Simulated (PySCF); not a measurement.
Z-matrix (Å, degrees):
```
Si
N 1 1.5951
H 2 1.0123 1 121.95
H 1 1.4716 2 118.07 3 179.92
H 1 1.4854 4 112.53 2 -179.95
```
Charge 0, spin multiplicity 1.

What is the computed HOMO, LUMO and total energy (B3LYP-D3(BJ)/def2-TZVP run with PySCF)?


| Property | Value |
|---|---|
| HOMO | -7.35 eV |
| LUMO | -1.87 eV |
| total energy | -346.0668 Ha |
